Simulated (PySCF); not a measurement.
Spinor energies of At⁶⁶⁺ (astatine, charge +66)

Start: [Ar] 3d1; 3d3/2 filled at m_j = +3/2. Calculated with PySCF 2.14 in an even-tempered Gaussian basis (15 s from 23 bohr⁻², ratio 2.8; 13 p from 29 bohr⁻², ratio 2.8; 8 d from 29 bohr⁻², ratio 2.8; 3 f from 90 bohr⁻², ratio 3): generalised Hartree-Fock with the X2C-1e Hamiltonian and a Gaussian nucleus; one run each with spin-orbit coupling (SO) switched off, then screened by Boettger's factors.

```
spinor shell  electrons  ε, spin-free (eV)  ε, screened SO (eV)  weight of nominal j (screened SO)  rms radius, screened SO (bohr)
       1s1/2          2          -101561.1            -101512.8                              1.000                          0.0172
       2s1/2          2           -22734.5             -22718.6                              1.000                          0.0688
       2p1/2          2           -20141.8             -22065.0                              1.000                          0.0580
       2p3/2          4           -20141.8             -19414.4                              1.000                          0.0663
       3s1/2          2            -8835.6              -8830.6                              1.000                           0.170
       3p1/2          2            -8069.6              -8573.1                              1.000                           0.160
       3d3/2          1            -7490.7              -7579.2                              1.000                           0.148
```

(1) Where does 3p3/2 lie, and what is the 3p spin-orbit splitting (screened SO)?

```json
{"quantity": "E (hartree)", "spin-free": "-17978.96614", "screened SO": "-18028.99482"}
{"quantity": "M_J", "spin-free": "3/2", "screened SO": "3/2"}
{"quantity": "⟨J²⟩", "spin-free": "3.968", "screened SO": "3.750"}
{"quantity": "⟨L²⟩", "spin-free": "6.000", "screened SO": "6.108"}
{"quantity": "⟨S²⟩", "spin-free": "0.750", "screened SO": "0.858"}
```

Each row is a mean over spinors that exchange with the open shell spreads, by up to 31.008 eV (3p1/2).

Breit and QED terms are absent; they matter most for the inner s and p1/2 levels.

Densities and radii are taken from the X2C orbitals without a picture-change correction, which distorts them close to the nucleus.

Without spin-orbit coupling the j labels of p, d and f shells carry no meaning; the spin-free column gives the mean over the occupied spinors of each nl shell, and its ⟨J²⟩ belongs to a mixture of degenerate components.

Answers

(1) At -7874.4 eV, 698.77 eV above 3p1/2.
